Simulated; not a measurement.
Bond length: PBE against PBE0 for 22 species with Si–Si bonds (Å; each level at its own relaxed geometries; where no basis is named, def2-TZVP; DFT functionals carry a dispersion term only where D3 is named).

| species | quantity | PBE |
|---|---|---|
| C2H8F2Si2 (SMILES C[Si@@H](F)[Si@@H](C)F), singlet | mean Si–Si bond | 2.368 |
| F2H2O2Si2, O[Si@@]1(F)O[Si@@H]1F (C1), singlet | mean Si–Si bond | 2.199 |
| C2H9ClSi2 (SMILES [SiH3][SiH2]CCCl), singlet | mean Si–Si bond | 2.353 |
| H10Si5 (SMILES [SiH3][SiH]1[SiH2][SiH2][SiH2]1), singlet | mean Si–Si bond | 2.361 |
| Cl3H5Si3, [SiH3][SiH2][Si](Cl)(Cl)Cl (Cs), singlet | mean Si–Si bond | 2.347 |
| CH10Si4 (SMILES [SiH3][Si@@H]1C[SiH2][SiH2]1), singlet | mean Si–Si bond | 2.359 |
| C2H5ClSi2 (SMILES [SiH3][SiH2]C#CCl), singlet | mean Si–Si bond | 2.353 |
| H8O3Si3 (SMILES O[Si](O)([SiH3])O[SiH3]), singlet | mean Si–Si bond | 2.347 |
| ClH5O2Si2 (SMILES O[Si](O)([SiH3])Cl), singlet | mean Si–Si bond | 2.343 |
| Cl2H4Si2 (SMILES Cl[SiH2][SiH2]Cl), singlet | mean Si–Si bond | 2.351 |
| C2H9FSi2 (SMILES C[Si@H]([SiH3])CF), singlet | mean Si–Si bond | 2.357 |
| Cl2H6Si3 (SMILES [SiH3][Si@H](Cl)[SiH2]Cl), singlet | mean Si–Si bond | 2.353 |
| FH5O2Si2 (SMILES O[Si](O)(F)[SiH3]), singlet | mean Si–Si bond | 2.342 |
| CH6Cl2Si2 (SMILES ClC[SiH2][SiH2]Cl), singlet | mean Si–Si bond | 2.351 |
| H4O3Si3, bonds 1 H–O, 3 H–Si, 5 O–Si, 1 Si–Si (C1), singlet | mean Si–Si bond | 2.367 |
| C2H11NSi2 (SMILES C[C@H](N)[SiH2][SiH3]), singlet | mean Si–Si bond | 2.353 |
| H4S2Si2 (SMILES [SiH2]1[SiH2]SS1), singlet | mean Si–Si bond | 2.327 |
| Cl3H3Si3, Cl[Si@@H]1[SiH2][Si]1(Cl)Cl (C1), singlet | mean Si–Si bond | 2.350 |
| C2H10Si2 (SMILES CC[SiH2][SiH3]), singlet | mean Si–Si bond | 2.353 |
| C2H10OSi2 (SMILES COC[SiH2][SiH3]), singlet | mean Si–Si bond | 2.349 |
| CH6F2Si2 (SMILES FC[SiH2][SiH2]F), singlet | mean Si–Si bond | 2.358 |
| F2H2Si2, F[Si](F)=[SiH2] (Cs), singlet | mean Si–Si bond | 2.255 |

Problem. Predict the sign and size of the difference between PBE and PBE0 for these rows.

Solution. Over these rows PBE lies above PBE0 in 22 and below it in 0. Mean signed difference +0.010 Å (median +0.010), mean absolute 0.010 Å. Range: +0.008 (C2H9ClSi2 (SMILES [SiH3][SiH2]CCCl), singlet) to +0.019 (F2H2O2Si2, O[Si@@]1(F)O[Si@@H]1F (C1), singlet); nearest: C2H9ClSi2 (SMILES [SiH3][SiH2]CCCl), singlet; C2H11NSi2 (SMILES C[C@H](N)[SiH2][SiH3]), singlet; C2H10Si2 (SMILES CC[SiH2][SiH3]), singlet; C2H10OSi2 (SMILES COC[SiH2][SiH3]), singlet.

```csv
species,quantity,PBE,PBE0,PBE − PBE0
"C2H8F2Si2 (SMILES C[Si@@H](F)[Si@@H](C)F), singlet",mean Si–Si bond,2.368,2.357,+0.010
"F2H2O2Si2, O[Si@@]1(F)O[Si@@H]1F (C1), singlet",mean Si–Si bond,2.199,2.180,+0.019
"C2H9ClSi2 (SMILES [SiH3][SiH2]CCCl), singlet",mean Si–Si bond,2.353,2.345,+0.008
"H10Si5 (SMILES [SiH3][SiH]1[SiH2][SiH2][SiH2]1), singlet",mean Si–Si bond,2.361,2.351,+0.010
"Cl3H5Si3, [SiH3][SiH2][Si](Cl)(Cl)Cl (Cs), singlet",mean Si–Si bond,2.347,2.337,+0.010
"CH10Si4 (SMILES [SiH3][Si@@H]1C[SiH2][SiH2]1), singlet",mean Si–Si bond,2.359,2.349,+0.010
"C2H5ClSi2 (SMILES [SiH3][SiH2]C#CCl), singlet",mean Si–Si bond,2.353,2.343,+0.009
"H8O3Si3 (SMILES O[Si](O)([SiH3])O[SiH3]), singlet",mean Si–Si bond,2.347,2.337,+0.009
"ClH5O2Si2 (SMILES O[Si](O)([SiH3])Cl), singlet",mean Si–Si bond,2.343,2.333,+0.010
"Cl2H4Si2 (SMILES Cl[SiH2][SiH2]Cl), singlet",mean Si–Si bond,2.351,2.341,+0.010
"C2H9FSi2 (SMILES C[Si@H]([SiH3])CF), singlet",mean Si–Si bond,2.357,2.348,+0.009
"Cl2H6Si3 (SMILES [SiH3][Si@H](Cl)[SiH2]Cl), singlet",mean Si–Si bond,2.353,2.343,+0.010
"FH5O2Si2 (SMILES O[Si](O)(F)[SiH3]), singlet",mean Si–Si bond,2.342,2.334,+0.009
"CH6Cl2Si2 (SMILES ClC[SiH2][SiH2]Cl), singlet",mean Si–Si bond,2.351,2.342,+0.009
"H4O3Si3, bonds 1 H–O, 3 H–Si, 5 O–Si, 1 Si–Si (C1), singlet",mean Si–Si bond,2.367,2.356,+0.011
"C2H11NSi2 (SMILES C[C@H](N)[SiH2][SiH3]), singlet",mean Si–Si bond,2.353,2.345,+0.008
"H4S2Si2 (SMILES [SiH2]1[SiH2]SS1), singlet",mean Si–Si bond,2.327,2.317,+0.010
"Cl3H3Si3, Cl[Si@@H]1[SiH2][Si]1(Cl)Cl (C1), singlet",mean Si–Si bond,2.350,2.337,+0.013
"C2H10Si2 (SMILES CC[SiH2][SiH3]), singlet",mean Si–Si bond,2.353,2.345,+0.008
"C2H10OSi2 (SMILES COC[SiH2][SiH3]), singlet",mean Si–Si bond,2.349,2.341,+0.008
"CH6F2Si2 (SMILES FC[SiH2][SiH2]F), singlet",mean Si–Si bond,2.358,2.349,+0.009
"F2H2Si2, F[Si](F)=[SiH2] (Cs), singlet",mean Si–Si bond,2.255,2.241,+0.015
```

PBE0 is itself an approximate functional, so these are differences between two approximations. How the rows were picked: each rests on the lowest structure that PBE0 found for a species, here main-group singlets alone whose bonds of this kind lie within 0.06 Å of each other, and only if it has the bonds drawn (isomer and cluster sets apart). 65 such values of this class stand on points that pass the checks (modes over 15 cm⁻¹, clear bonding, no singlet with degenerate open orbitals and, where defined, T1 under 0.022 for singlets or 0.03 for open shells and <S²> within 0.1 of the pure value); species with a large T1 in CCSD(T) are not taken. For 64 of them PBE reaches like points (same bonds, angles within 12°, torsions within 30°, angle sums at three-coordinate atoms within 8°) that pass too; the other 1 are left out, so the spread may be understated. These 22, one a species, are a random draw from those not tabulated elsewhere. Differences are taken before rounding.
